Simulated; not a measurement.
Lr66+, configuration [Kr] 4d1 (the NIST ground configuration).

All-electron calculation, non-relativistic Kohn-Sham, PBE, spin-polarised, spherical densities, point nucleus; open shells are filled with parallel spins first (spin-orbit coupling, left out, can overturn this in heavy ions); relativity is left out, which matters for an element this heavy. Program: a radial shooting solver on a logarithmic mesh with Libxc functionals.

Energy parts (Ry):
part                        energy
total                  -59625.7267
kinetic                 59621.4263
electron-nucleus      -128524.4235
Hartree                  9986.7826
exchange-correlation     -709.5122

Orbitals (lengths in bohr, moments of r in powers of bohr):
orbital  occ.  eigenvalue (Ry)  <1/r>
1s up       1        -9634.354  102.4
1s down     1        -9634.350  102.4
2s up       1        -1953.648  24.45
2s down     1        -1953.488  24.45
2p up       3        -1906.800  24.49
2p down     3        -1906.676  24.49
3s up       1        -715.1041  9.929
3s down     1        -715.0032  9.931
3p up       3        -692.8251  9.891
3p down     3        -692.7321  9.892
3d up       5        -652.2558  9.821
3d down     5        -652.1327  9.821
4s up       1        -358.2819  5.134
4s down     1        -357.9347  5.131
4p up       3        -347.9022  5.090
4p down     3        -347.5481  5.087
4d up       1        -329.6541  5.001
4d down     0        -329.2865  5.000

The highest occupied level is 4d up at -4485.2 eV. For comparison, the ionisation energy in NIST's Atomic Spectra Database is 4630 eV (theoretical). In exact Kohn-Sham theory the highest level is minus the ionisation energy, but local and semilocal functionals leave it too shallow, through self-interaction and a potential that decays too fast; potentials with the right tail come closer. The spin density at the nucleus is -2.530 e/bohr^3 (1s -0.512, 2s -2.144, 3s -4.236, 4s 4.362). Virial ratio -V/T = 2.00007. The density falls to 0.001 e/bohr^3 at r = 0.74 bohr.

Run time: the run behind this took 0.15 s (wall time) on one thread (processor not recorded).
